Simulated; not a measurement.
**What each rung costs, and what it gives**

The pair of Cl⁻ (SMILES [Cl-], atom 1) and CH2F2 (SMILES FCF, atoms 2–6), both closed shells, in one local arrangement (a lower one may exist), relaxed at PBE0-D4/def2-TZVPD:

Cl1  (0.172, 0.066, -2.881)
F2  (-1.118, -0.547, 1.112)
C3  (-0.034, 0.024, 0.502)
F4  (1.062, -0.319, 1.246)
H5  (0.067, -0.334, -0.530)
H6  (-0.150, 1.109, 0.551)
(Å)

Interaction energies are counterpoise-corrected; the time is that of the whole pair.

Computed with an electronic-structure code (basis: as named in each row); correlated methods freeze the cores. B3LYP uses VWN-RPA correlation. Extrapolation: Hartree–Fock as exp(−7.88 √X), correlation as X^−2.97.

Times are rough, for one single point on 4 threads of a shared host (Arm Neoverse V1).

The estimate by CCSD(T) at an estimated basis limit (MP2 extrapolated from triple and quadruple zeta, plus CCSD(T) − MP2 in triple zeta) is -0.540 eV.

| method | basis | time (s) | interaction energy (eV) | method less estimate |
| --- | --- | --- | --- | --- |
| HF | STO-3G | under 1 | -0.276 | 0.264 |
| PBE-D4 | STO-3G | under 1 | -0.346 | 0.193 |
| SPW92 | def2-SVP | under 1 | -0.703 | -0.163 |
| B3LYP-D4 | 6-31G | under 1 | -0.613 | -0.074 |
| PBE-D4 | def2-SVP | under 1 | -0.601 | -0.062 |
| PBE0-D4 | def2-SVP | under 1 | -0.627 | -0.087 |
| CCSD(T) | def2-SVP | 1 | -0.509 | 0.030 |
| PBE-D4 | def2-TZVPPD | 1 | -0.536 | 0.003 |
| revPBE-D4 | def2-TZVPPD | 1 | -0.517 | 0.023 |
| BLYP-D4 | def2-TZVPPD | 1 | -0.514 | 0.026 |
| PBE0-D4 | def2-TZVPPD | 2 | -0.549 | -0.009 |
| B3LYP-D4 | def2-TZVPPD | 2 | -0.538 | 0.002 |
| HSE06-D4 | def2-TZVPPD | 2 | -0.548 | -0.009 |
| wB97M-V | def2-SVP | 2 | -0.587 | -0.048 |
| r2SCAN-D4 | def2-TZVPPD | 2 | -0.521 | 0.018 |
| B2PLYP | def2-TZVPPD | 3 | -0.501 | 0.039 |
| wB97X-V | def2-TZVPPD | 4 | -0.531 | 0.009 |
| wB97M-V | def2-TZVPPD | 5 | -0.529 | 0.011 |
| B97M-V | def2-TZVPPD | 6 | -0.509 | 0.031 |
| MP2 | def2-QZVPPD | 14 | -0.529 | 0.010 |
| CCSD(T) | def2-TZVPPD | 59 | -0.509 | 0.030 |

The T1 diagnostic stays at or below 0.013.
